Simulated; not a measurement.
`B[SiH](Cl)Br` + `N=C=O` → `BN=C=O` + `Cl[SiH2]Br` at 400 K and 1 bar (cleavage of the B–Si bond).

Calculated with an electronic-structure code (gas phase, PBE0-D4/def2-TZVP geometries, no zero-point term in ΔE). CCSD(T)/CBS is the MP2 limit (def2-TZVPP, def2-QZVPP) plus CCSD(T) − MP2 in def2-TZVPP, frozen cores. This one scheme is used for every species. For Br outer-core shells are correlated without core-valence functions, which leaves a few kJ/mol of doubt a bond. Scalar relativity is left out up to krypton. One conformer a species, not always the lowest. Close contacts that the SMILES don't draw, and that count in the energies: Br···B 2.50 Å in `B[SiH](Cl)Br`.

```tsv
species	CCSD(T)/CBS energy (Eh)	H − E (kJ/mol)	S (J/(mol·K))
`B[SiH](Cl)Br`	-3348.83268	113.8	369.6
`N=C=O`	-168.51995	72.4	252.4
`BN=C=O`	-193.93341	111.1	304.0
`Cl[SiH2]Br`	-3323.46904	73.3	324.7
```

H − E and S are ideal-gas, rigid-rotor, harmonic terms from PBE0-D4/def2-TZVP, for one conformer and one mirror image of each species. 1 Eh = 2625.50 kJ/mol, R = 8.31446 J/(mol·K).

Problem. By hand: ΔE, ΔH, ΔS and ΔG.

Solution. ΔE = (-193.93341) + (-3323.46904) − (-3348.83268) − (-168.51995) = -0.04982 Eh = -130.8 kJ/mol. Δ(H − E) = 111.1 + 73.3 − 113.8 − 72.4 = -1.8, so ΔH = -132.6 kJ/mol. ΔS = 304.0 + 324.7 − 369.6 − 252.4 = 6.7 J/(mol·K). ΔG = -132.6 − 400 × (6.7)/1000 = -135.3 kJ/mol.

Problem. By hand: the equilibrium constant, and the temperature at which ΔG would vanish if ΔH and ΔS stayed fixed.

Solution. log₁₀ K = −ΔG/(RT ln 10) = 17.7. ΔH and −TΔS have one sign here, so there is no such temperature.

The number of gas molecules stays the same, so ΔS is small and ΔH decides. A doubt of 5 kJ/mol in ΔE shifts log₁₀ K by 0.7 here. Other conformers and mirror images would add mixing entropy, several J/(mol·K) or more a flexible species. These are equilibria of isolated gas molecules and say nothing of rates. Largest T1 diagnostic: 0.018 (customary marks: 0.02 for closed shells, 0.045 for open ones).

ΔS is within the doubt of such terms, so its sign, and with it that verdict, could turn.

Wall times of runs on species here (4 to 7 atoms): PBE0-D4/def2-TZVPP single point (4 runs), 1.1 to 3.7 s each; MP2/def2-QZVPP single point (3 runs), 5 to 21 s each; CCSD(T)/def2-TZVPP single point (4 runs), 3.2 s to 1.7 min each; PBE0-D4/def2-TZVP relaxation (4 runs), 13 to 42 s each; CCSD(T)/def2-QZVPP single point, 28 s; PBE0-D4/def2-TZVP vibrational analysis (4 runs), 16 s to 2.4 min each. They ran on 2 threads of AMD EPYC 7R13 or Arm Neoverse V2 (where recorded). Some hosts were shared, and the program was a development build.
